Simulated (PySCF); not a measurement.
Isomers of C6H8S, one GFN2-xTB conformer each. Single-point energies are computed at PBE0/pcSseg-1 (PySCF, gas phase, no added dispersion term), electronic only.

| SMILES | GFN2-xTB relative energy (kJ/mol) |
| --- | --- |
| C=CC#CCSC | 228.8 |
| C=CC(=C)C(C)=S | 171.2 |
| C#CC1(CS)CC1 | 213.8 |
| C#C[C@@H]1CCSC1 | 129.6 |
| CCc1cccs1 | 0.0 |

Conformers: `[CH2:1]=[CH:2][C:3]#[C:4][CH2:5][S:6][CH3:7]` with C4–C5–S6–C7 -63°; `[CH2:1]=[CH:2][C:3](=[CH2:4])[C:5]([CH3:6])=[S:7]` with C1–C2–C3–C4 159°, C2–C3–C5–C6 145°; `[CH:1]#[C:2][C:3]1([CH2:4][SH:5])[CH2:6][CH2:7]1` with C2–C3–C4–S5 -64°, C3–C4–S5–H -53°; `[CH:1]#[C:2][C@@H:3]1[CH2:4][CH2:5][S:6][CH2:7]1` with C2–C3–C4–C5 -172°, C3–C4–C5–S6 37°, C4–C5–S6–C7 -12°, C5–S6–C7–C3 -17°; `[CH3:1][CH2:2][c:3]1[cH:4][cH:5][cH:6][s:7]1` with C1–C2–C3–C4 107°.

Problem. What does PBE0/pcSseg-1 give for the same structures?

Solution. 
| SMILES | PBE0/pcSseg-1 E (Eh) | PBE0/pcSseg-1 (kJ/mol) | GFN2-xTB (kJ/mol) | point group |
| --- | --- | --- | --- | --- |
| CCc1cccs1 | -631.16730 | 0.0 | 0.0 | C1 |
| C=CC(=C)C(C)=S | -631.10454 | 164.8 | 171.2 | C1 |
| C#C[C@@H]1CCSC1 | -631.10386 | 166.6 | 129.6 | C1 |
| C=CC#CCSC | -631.07747 | 235.9 | 228.8 | C1 |
| C#CC1(CS)CC1 | -631.06917 | 257.6 | 213.8 | C1 |

Both levels put the same isomer lowest; measured from each level's own lowest isomer, the values differ by up to 43.8 kJ/mol (C#CC1(CS)CC1: 213.8 against 257.6). As drawn, the lowest has an aromatic ring, which the highest lacks; the highest has a three-membered ring, a C≡C bond and an S–H bond, which the lowest lacks. Neighbours about 10 kJ/mol apart or less (C=CC(=C)C(C)=S and C#C[C@@H]1CCSC1) can change places with a better method, another conformer or zero-point energy.

Problem. Which frontier levels, dipoles and rotational constants go with these structures?

Solution. 
```json
{"SMILES": "CCc1cccs1", "HOMO (eV, PBE0/pcSseg-1)": "-6.58", "LUMO (eV)": "-0.28", "dipole (D)": "0.71", "A, B, C (MHz)": "4429, 1759, 1382"}
{"SMILES": "C=CC(=C)C(C)=S", "HOMO (eV, PBE0/pcSseg-1)": "-6.23", "LUMO (eV)": "-2.42", "dipole (D)": "2.55", "A, B, C (MHz)": "2597, 2133, 1344"}
{"SMILES": "C#C[C@@H]1CCSC1", "HOMO (eV, PBE0/pcSseg-1)": "-6.34", "LUMO (eV)": "0.60", "dipole (D)": "1.61", "A, B, C (MHz)": "5426, 1411, 1177"}
{"SMILES": "C=CC#CCSC", "HOMO (eV, PBE0/pcSseg-1)": "-6.44", "LUMO (eV)": "-0.99", "dipole (D)": "1.57", "A, B, C (MHz)": "4761, 957.9, 848.0"}
{"SMILES": "C#CC1(CS)CC1", "HOMO (eV, PBE0/pcSseg-1)": "-6.77", "LUMO (eV)": "0.73", "dipole (D)": "2.16", "A, B, C (MHz)": "2887, 1758, 1276"}
```

Timing: 5 timed runs behind this (PBE0/pcSseg-1 NMR shielding; inputs of 15 atoms) took 20 to 52 s of wall time each (median 29 s), on one thread of AMD EPYC (where recorded). Some hosts were shared with other jobs.
